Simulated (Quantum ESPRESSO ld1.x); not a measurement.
ld1.x (Quantum ESPRESSO 7.5) input

```
 &input
    zed=97.0,
    iswitch=1,
    rel=2,
    dft='REVPBE',
    config='[Rn] 5f7',
    rel_dist='energy',
    verbosity='high',
    lsmall=.true.,
    prefix='ld1',
    max_out_wfc=37,
    file_charge='ld1.rho',
 /
```

Command: `OMP_NUM_THREADS=1 ld1.x < ld1.in > ld1.out`

Output:

```
     Program LD1 v.7.5 starts

     --------------------------- All-electron run ----------------------------

     dirac relativistic calculation

     atomic number is 97.00
     dft =REVPBE   lsd =0 sic =0 latt =0  beta=0.20 tr2=1.0E-14
     Exchange-correlation= REVPBE
                           (   1   4   4   4   0   0   0)
     mesh =2149 r(mesh) = 100.41273 a.u. xmin = -8.00 dx = 0.00800
     1 Ry =  13.60569312 eV, c = 137.03599908

     n l j   nl                  e(Ry)          e(Ha)          e(eV)
     Spin orbit split results
     1 0 0.5 1S 1( 2.00)   -9706.083778027   -4853.041889014-132057.9973099
     2 0 0.5 2S 1( 2.00)   -1852.606791101    -926.303395551 -25205.9994773
     2 1 0.5 2P 1( 2.00)   -1788.522285382    -894.261142691 -24334.0853585
     2 1 1.5 2P 1( 4.00)   -1420.865225368    -710.432612684 -19331.8562255
     3 0 0.5 3S 1( 2.00)    -477.923160075    -238.961580037  -6502.4758523
     3 1 0.5 3P 1( 2.00)    -448.977548418    -224.488774209  -6108.6507429
     3 1 1.5 3P 1( 4.00)    -363.072911367    -181.536455684  -4939.8586133
     4 0 0.5 4S 1( 2.00)    -127.920467879     -63.960233940  -1740.4466301
     4 1 0.5 4P 1( 2.00)    -114.711992504     -57.355996252  -1560.7361675
     4 1 1.5 4P 1( 4.00)     -91.718363992     -45.859181996  -1247.8919142
     3 2 1.5 3D 1( 4.00)    -318.595616363    -159.297808181  -4334.7141866
     3 2 2.5 3D 1( 6.00)    -301.743643009    -150.871821504  -4105.4314086
     5 0 0.5 5S 1( 2.00)     -31.585989739     -15.792994870   -429.7492834
     5 1 0.5 5P 1( 2.00)     -26.264355621     -13.132177811   -357.3447627
     5 1 1.5 5P 1( 4.00)     -20.474628940     -10.237314470   -278.5715182
     4 2 1.5 4D 1( 4.00)     -71.120003981     -35.560001991   -967.6369491
     4 2 2.5 4D 1( 6.00)     -66.979282569     -33.489641285   -911.2995642
     6 0 0.5 6S 1( 2.00)      -7.111646554      -3.555823277    -96.7588806
     5 2 1.5 5D 1( 4.00)     -12.742026879      -6.371013440   -173.3641075
     5 2 2.5 5D 1( 6.00)     -11.875995020      -5.937997510   -161.5811438
     4 3 2.5 4F 1( 6.00)     -39.854057743     -19.927028871   -542.2420794
     4 3 3.5 4F 1( 8.00)     -38.727364580     -19.363682290   -526.9126379
     6 1 0.5 6P 1( 2.00)      -5.485854607      -2.742927303    -74.6388543
     6 1 1.5 6P 1( 4.00)      -4.463317958      -2.231658979    -60.7265344
     5 3 2.5 5F 1( 6.00)      -3.510478901      -1.755239451    -47.7624986
     5 3 3.5 5F 1( 1.00)      -3.387381293      -1.693690647    -46.0876704
     Averaged results
     1 0     1S 1( 2.00)   -9706.083778027   -4853.041889014-132057.9973099
     2 0     2S 1( 2.00)   -1852.606791101    -926.303395551 -25205.9994773
     2 1     2P 1( 6.00)   -1543.417578706    -771.708789353 -20999.2659365
     3 0     3S 1( 2.00)    -477.923160075    -238.961580037  -6502.4758523
     3 1     3P 1( 6.00)    -391.707790384    -195.853895192  -5329.4559899
     4 0     4S 1( 2.00)    -127.920467879     -63.960233940  -1740.4466301
     4 1     4P 1( 6.00)     -99.382906829     -49.691453414  -1352.1733320
     3 2     3D 1(10.00)    -308.484432350    -154.242216175  -4197.1445198
     5 0     5S 1( 2.00)     -31.585989739     -15.792994870   -429.7492834
     5 1     5P 1( 6.00)     -22.404537834     -11.202268917   -304.8292663
     4 2     4D 1(10.00)     -68.635571134     -34.317785567   -933.8345182
     6 0     6S 1( 2.00)      -7.111646554      -3.555823277    -96.7588806
     5 2     5D 1(10.00)     -12.222407764      -6.111203882   -166.2943293
     4 3     4F 1(14.00)     -39.210233078     -19.605116539   -533.4823985
     6 1     6P 1( 6.00)      -4.804163508      -2.402081754    -65.3639744
     5 3     5F 1( 7.00)      -3.440137411      -1.720068705    -46.8054539

     final scf error:  4.0E-15 reached in  41 iterations

     Etot =  -64453.815569 Ry,  -32226.907784 Ha, -876938.835237 eV

     Ekin =   81751.063504 Ry,   40875.531752 Ha, 1112279.882508 eV
     Encl = -168683.603249 Ry,  -84341.801624 Ha,-2295057.340680 eV
     Eh   =   23535.316374 Ry,   11767.658187 Ha,  320214.292140 eV
     Exc  =   -1056.592198 Ry,    -528.296099 Ha,  -14375.669204 eV

     normalization and overlap integrals

     s(1S/1S) =  1.000000  <r> =   0.0126  <r2> =    0.0002  r(max) =   0.0074
     LC norm =  0.85509180 + SC norm =  0.14490820 =  1.00000000
     s(1S/2S) = -0.000000
     s(1S/3S) = -0.000000
     s(1S/4S) =  0.000000
     s(1S/5S) = -0.000000
     s(1S/6S) = -0.000000
     s(2S/2S) =  1.000000  <r> =   0.0519  <r2> =    0.0033  r(max) =   0.0446
     LC norm =  0.96549552 + SC norm =  0.03450448 =  1.00000000
     s(2S/3S) = -0.000000
     s(2S/4S) = -0.000000
     s(2S/5S) =  0.000000
     s(2S/6S) =  0.000000
     s(2P/2P) =  1.000000  <r> =   0.0418  <r2> =    0.0022  r(max) =   0.0321
     LC norm =  0.96538706 + SC norm =  0.03461294 =  1.00000000
     s(2P/3P) =  0.000000
     s(2P/4P) =  0.000000
     s(2P/5P) =  0.000000
     s(2P/6P) =  0.000000
     s(2P/2P) =  1.000000  <r> =   0.0527  <r2> =    0.0034  r(max) =   0.0411
     LC norm =  0.97143464 + SC norm =  0.02856536 =  1.00000000
     s(2P/3P) =  0.000000
     s(2P/4P) =  0.000000
     s(2P/5P) =  0.000000
     s(2P/6P) =  0.000000
     s(3S/3S) =  1.000000  <r> =   0.1356  <r2> =    0.0212  r(max) =   0.1261
     LC norm =  0.98807157 + SC norm =  0.01192843 =  1.00000000
     s(3S/4S) =  0.000000
     s(3S/5S) =  0.000000
     s(3S/6S) =  0.000000
     s(3P/3P) =  1.000000  <r> =   0.1270  <r2> =    0.0190  r(max) =   0.1164
     LC norm =  0.98812474 + SC norm =  0.01187526 =  1.00000000
     s(3P/4P) =  0.000000
     s(3P/5P) =  0.000000
     s(3P/6P) =  0.000000
     s(3P/3P) =  1.000000  <r> =   0.1467  <r2> =    0.0250  r(max) =   0.1355
     LC norm =  0.98990971 + SC norm =  0.01009029 =  1.00000000
     s(3P/4P) =  0.000000
     s(3P/5P) =  0.000000
     s(3P/6P) =  0.000000
     s(4S/4S) =  1.000000  <r> =   0.2933  <r2> =    0.0973  r(max) =   0.2806
     LC norm =  0.99558192 + SC norm =  0.00441808 =  1.00000000
     s(4S/5S) =  0.000000
     s(4S/6S) =  0.000000
     s(4P/4P) =  1.000000  <r> =   0.2909  <r2> =    0.0965  r(max) =   0.2762
     LC norm =  0.99568998 + SC norm =  0.00431002 =  1.00000000
     s(4P/5P) =  0.000000
     s(4P/6P) =  0.000000
     s(4P/4P) =  1.000000  <r> =   0.3287  <r2> =    0.1228  r(max) =   0.3114
     LC norm =  0.99637512 + SC norm =  0.00362488 =  1.00000000
     s(4P/5P) =  0.000000
     s(4P/6P) =  0.000000
     s(3D/3D) =  1.000000  <r> =   0.1261  <r2> =    0.0187  r(max) =   0.1041
     LC norm =  0.99001483 + SC norm =  0.00998517 =  1.00000000
     s(3D/4D) =  0.000000
     s(3D/5D) =  0.000000
     s(3D/3D) =  1.000000  <r> =   0.1317  <r2> =    0.0202  r(max) =   0.1092
     LC norm =  0.99044415 + SC norm =  0.00955585 =  1.00000000
     s(3D/4D) =  0.000000
     s(3D/5D) =  0.000000
     s(5S/5S) =  1.000000  <r> =   0.6011  <r2> =    0.4041  r(max) =   0.5765
     LC norm =  0.99850470 + SC norm =  0.00149530 =  1.00000000
     s(5S/6S) =  0.000000
     s(5P/5P) =  1.000000  <r> =   0.6215  <r2> =    0.4339  r(max) =   0.5905
     LC norm =  0.99860727 + SC norm =  0.00139273 =  1.00000000
     s(5P/6P) =  0.000000
     s(5P/5P) =  1.000000  <r> =   0.7011  <r2> =    0.5517  r(max) =   0.6605
     LC norm =  0.99885610 + SC norm =  0.00114390 =  1.00000000
     s(5P/6P) =  0.000000
     s(4D/4D) =  1.000000  <r> =   0.3234  <r2> =    0.1205  r(max) =   0.2992
     LC norm =  0.99659033 + SC norm =  0.00340967 =  1.00000000
     s(4D/5D) =  0.000000
     s(4D/4D) =  1.000000  <r> =   0.3344  <r2> =    0.1286  r(max) =   0.3089
     LC norm =  0.99675070 + SC norm =  0.00324930 =  1.00000000
     s(4D/5D) = -0.000000
     s(6S/6S) =  1.000000  <r> =   1.2985  <r2> =    1.8789  r(max) =   1.2036
     LC norm =  0.99961865 + SC norm =  0.00038135 =  1.00000000
     s(5D/5D) =  1.000000  <r> =   0.7711  <r2> =    0.6748  r(max) =   0.7042
     LC norm =  0.99906228 + SC norm =  0.00093772 =  1.00000000
     s(5D/5D) =  1.000000  <r> =   0.7982  <r2> =    0.7231  r(max) =   0.7271
     LC norm =  0.99911660 + SC norm =  0.00088340 =  1.00000000
     s(4F/4F) =  1.000000  <r> =   0.3189  <r2> =    0.1185  r(max) =   0.2611
     LC norm =  0.99709270 + SC norm =  0.00290730 =  1.00000000
     s(4F/5F) =  0.000000
     s(4F/4F) =  1.000000  <r> =   0.3242  <r2> =    0.1224  r(max) =   0.2653
     LC norm =  0.99715878 + SC norm =  0.00284122 =  1.00000000
     s(4F/5F) = -0.000000
     s(6P/6P) =  1.000000  <r> =   1.4269  <r2> =    2.2774  r(max) =   1.2934
     LC norm =  0.99968601 + SC norm =  0.00031399 =  1.00000000
     s(6P/6P) =  1.000000  <r> =   1.6378  <r2> =    2.9971  r(max) =   1.4818
     LC norm =  0.99976057 + SC norm =  0.00023943 =  1.00000000
     s(5F/5F) =  1.000000  <r> =   1.1050  <r2> =    1.4540  r(max) =   0.8740
     LC norm =  0.99951919 + SC norm =  0.00048081 =  1.00000000
     s(5F/5F) =  1.000000  <r> =   1.1309  <r2> =    1.5246  r(max) =   0.8952
     LC norm =  0.99953878 + SC norm =  0.00046122 =  1.00000000

     LC charge = 92.14208180 + SC charge =  0.85791820 = 93.00000000

     ------------------------ End of All-electron run ------------------------
```

Run on one thread of a shared host, so times are rough (Intel(R) Xeon(R) Processor @ 2.60GHz): 0.99 s of CPU time, 1.1 s wall, 41 iterations on 2149 mesh points.
